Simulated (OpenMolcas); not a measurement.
W4+ (d2) in a complex was computed by SS-CASPT2, IPEA 0.25 Eh, imaginary shift 0.1 Eh with the d shell active (OpenMolcas, ANO-RCC-VDZP on the metal). Its lowest spin-free states, and all those of the highest spin:

```
2S+1  Degeneracy  E (cm-1)
   3           3         0
   1           3      6120
   1           2      6590
   1           1     15670
   3           3     45290
   3           3     51480
   1           3     52110
   1           3     54320
   3           1     91920
   1           2     99380
   1           1    107770
```

Q: Is the site octahedral, tetrahedral or cube-like, axial, or of lower symmetry?

A: The states with 2S+1 = 3 have orbital degeneracies 3, 3, 3, 1. Threefold states need a cubic site. For d2 at this spin an octahedron puts the threefold T1 below the threefold T2 and a tetrahedron or cube puts the single A2 below the threefold T2, so the site is octahedral. The run had W4+ with 6 ligands (hydrogen cyanide (N-bound)) in octahedral coordination (Oh) at 2.04 Å. Ligand basis ANO-RCC-VDZP.

Roots that are degenerate in the reference are averaged as groups; the widest CASPT2 spread within a group is 400 cm-1 (the 3-fold group of multiplicity 1 near 54300 cm-1 above the lowest state of its run). Shifts and gaps below about the spread of the groups concerned are not significant. Over all roots computed the reference weight is 0.57 to 0.58; a low but even weight reflects the number of correlated electrons. An orbital triplet at a regular site is open to Jahn-Teller coupling, which can distort the site and quench the lowest spin-orbit gaps and is left out. The least metal-like active orbital is 73 % on the metal (Löwdin) and no ligand orbital is active, so the numbers are rough. Ligand-to-metal charge-transfer states are missing. With no ligand orbital active B as a rule stays too high, so bands that hang on it stand too high and its fall with covalency is understated. With one d shell and no ligand orbital active, 10Dq can be off by a tenth or more. No π* orbital is active, which lowers the field, and the bond length is a model value, so 10Dq can be off either way by tens of per cent, and charge-transfer states below the high d-d states are missing. No measured value stands beside these numbers; the geometry is a model, was not optimised and need not be the one that this ion takes.

The OpenMolcas run behind this (19 atoms in its input) needed 9.5 min on one thread of Arm Neoverse V1. Command: `OMP_NUM_THREADS=1 MOLCAS_MEM=2457 MOLCAS_PROJECT=a pymolcas a.inp > a.log`. The host was shared, so the time is rough.
